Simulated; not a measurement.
System: HSe, charge 1, multiplicity 3. 
Coordinates optimised at B3LYP-D3(BJ)/def2-TZVP:
```xyz
2

Se     0.0000     0.0000    -0.0427
H      0.0000     0.0000     1.4520
```
Charge +1, spin multiplicity 3.

Parts of the frozen-core correlation energy in cc-pVDZ (hartree). Frozen orbitals: 14; correlated occupied orbitals by spin: 4 and 2; virtual: 14 and 16.

```csv
term,value
reference (HF),-2400.06125
MP2 opposite-spin,[?]
MP2 same-spin,-0.01625
CCSD correlation,-0.09724
(T),-0.00162
CCSDT minus CCSD(T),[?]
CCSDT(Q) minus CCSD(T),-0.00045
T1 diagnostic,0.011
largest doubles amplitude,0.080
<S^2> of the reference,[?]
```

Question: What belongs in the gaps?

Answer: 
- MP2 opposite-spin, value: -0.06077
- CCSDT minus CCSD(T), value: -0.00039
- <S^2> of the reference, value: 2.015
